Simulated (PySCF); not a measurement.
A GIAO shielding run with PySCF 2.14.0 with density-fitted response routines (density fitting, non-relativistic, gas phase) on SMILES [C@@H]([C@@H](CC=C)F)(C)F, C6H10F2:

```
$ OMP_NUM_THREADS=1 python probes_run.py task.json out

{"job": {"kind": "nmr", "xc": "PBE0", "basis": "pcSseg-1"}, "charge": 0, "multiplicity": 1}
C      3.146903    -0.461669     0.712610
C      2.198308     0.380635     0.352471
C      1.007428     0.002956    -0.473472
C     -0.295884     0.279182     0.277981
F     -0.430256     1.638471     0.483831
C     -1.535988    -0.192507    -0.496139
C     -2.828237     0.080171     0.255069
F     -1.407741    -1.551717    -0.710588
H      3.987662    -0.151101     1.308425
H      3.126336    -1.498665     0.419110
H      2.231895     1.418127     0.657167
H      1.001238     0.590929    -1.396051
H      1.037581    -1.056676    -0.729424
H     -0.276297    -0.184675     1.272859
H     -1.549881     0.273664    -1.490140
H     -2.823874    -0.447953     1.206039
H     -2.920343     1.146851     0.437552
H     -3.677609    -0.259706    -0.331755
```

Hardware: 1 thread of an Intel Xeon Platinum 8488C, shared host. The job also computes population analyses, field gradients.

**Question.** How large is the calculation?

**Answer.** 64 electrons, 186 basis functions and 960 auxiliary functions.

**Question.** How long does it take, and how much memory does it need?

**Answer.** 27 s of wall time, with 14 SCF cycles and 4 response iterations; peak memory 0.82 GiB. Times on a shared host scatter by some tens of per cent.
